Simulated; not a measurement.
Born–Oppenheimer molecular dynamics of CH₃OSi₂ (7 atoms, charge -1, multiplicity 1). It starts from a relaxed structure.

Computed with an electronic-structure code, RKS PBE0/6-31G.

| Quantity | Value |
| --- | --- |
| ensemble | NVE (velocity Verlet) |
| time step | 0.5 fs |
| steps asked | 400 |
| starting velocities drawn for | 100 K |
| seed | 607700 |

First frame:

```xyz
7
Properties=species:S:1:pos:R:3
C -1.016 1.519 -0.299
Si -0.084 0.476 0.801
Si -0.072 -1.907 0.696
O 1.625 -2.294 0.260
H -1.153 2.580 -0.079
H -1.452 1.200 -1.247
H 2.151 -1.574 -0.131
```

**Question.** What does the run give?

**Answer.** The run went to its last step.

```yaml
steps_done: 400
time_covered: 200 fs
mean_temperature_over_the_second_half: 47 K
spread_of_the_potential_energy_over_the_second_half: 1.2 meV per atom
mean_potential_energy_of_the_second_half_above_the_start: 5.0 meV per atom
```

The conserved energy stayed within 0.1 meV per atom of its start (net change 0.089 meV per atom), so the integration is sound. Over the second half the temperature averaged 0.47 of the 100 K drawn at the start: a run that starts near a minimum puts about half its kinetic energy into the potential. A run of 0.2 ps of so small a system gives no equilibrium averages. Limits of this set-up: no polarisation functions, an anion without diffuse functions.

**Question.** What happens to the structure?

**Answer.** The same pairs are bonded in the first frame and the last. Pairs count as bonded within 1.25 times the sum of covalent radii (0.12 Å more for H–H). Another seed would give other details.

**Question.** How do temperature and energy run in time?

**Answer.** 
```csv
time (fs),T (K),potential energy less start (eV),conserved less start (meV/atom)
0,100,0.000,0.00
17,69,0.020,0.03
34,46,0.036,0.08
51,29,0.046,0.09
68,51,0.032,0.05
85,60,0.026,0.01
102,55,0.029,0.03
119,27,0.048,0.07
136,19,0.053,0.09
153,40,0.039,0.05
170,60,0.026,0.01
187,73,0.018,0.02
```

Time of the run: 7.5 min on 1 thread of Arm Neoverse V2 (shared host), peak memory 0.093 GiB.
